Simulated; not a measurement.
`BB[SiH2]O` + H–F → `BB[SiH2]F` + H₂O at 298.15 K and 1 bar (ligand exchange at the Si–O bond).

Program: an electronic-structure code. Geometries: PBE0-D4/def2-TZVP. ΔE: electronic, gas phase. CCSD(T)/CBS adds triple-zeta CCSD(T) − MP2 to the extrapolated MP2 energy (def2 sets, frozen cores). This one scheme is used for every species. One conformer a species, not always the lowest. Close contacts that the SMILES don't draw, and that count in the energies: H···B 1.34 Å in `BB[SiH2]O`.

```csv
species,CCSD(T)/CBS energy (Eh),H − E (kJ/mol),S (J/(mol·K))
`BB[SiH2]O`,-417.43624,188.9,329.5
H–F,-100.39570,33.5,173.6
`BB[SiH2]F`,-441.46272,153.8,327.9
H₂O,-76.37941,66.4,188.7
```

H − E and S are ideal-gas, rigid-rotor, harmonic terms from PBE0-D4/def2-TZVP, for one conformer and one mirror image of each species. 1 Eh = 2625.50 kJ/mol, R = 8.31446 J/(mol·K).

By hand: ΔE, ΔH, ΔS and ΔG.

ΔE = (-441.46272) + (-76.37941) − (-417.43624) − (-100.39570) = -0.01019 Eh = -26.8 kJ/mol. Δ(H − E) = 153.8 + 66.4 − 188.9 − 33.5 = -2.2, so ΔH = -29.0 kJ/mol. ΔS = 327.9 + 188.7 − 329.5 − 173.6 = 13.5 J/(mol·K). ΔG = -29.0 − 298.15 × (13.5)/1000 = -33.0 kJ/mol.

By hand: the equilibrium constant, and the temperature at which ΔG would vanish if ΔH and ΔS stayed fixed.

log₁₀ K = −ΔG/(RT ln 10) = 5.8. ΔH and −TΔS have one sign here, so there is no such temperature.

The number of gas molecules stays the same, so ΔS is small and ΔH decides. A doubt of 5 kJ/mol in ΔE shifts log₁₀ K by 0.9 here. Other conformers and mirror images would add mixing entropy, several J/(mol·K) or more a flexible species. These are equilibria of isolated gas molecules and say nothing of rates. Largest T1 diagnostic: 0.014 (customary marks: 0.02 for closed shells, 0.045 for open ones).

Wall-clock times of runs on species here (2 to 10 atoms): PBE0-D4/def2-TZVP relaxation (4 runs), 0.76 to 35 s each; PBE0-D4/def2-TZVP vibrational analysis (4 runs), 0.8 s to 1.9 min each. They ran on 2 threads of Arm Neoverse V1 or Arm Neoverse V2 (where recorded). Some hosts were shared, so the times are rough. The program was a development build.
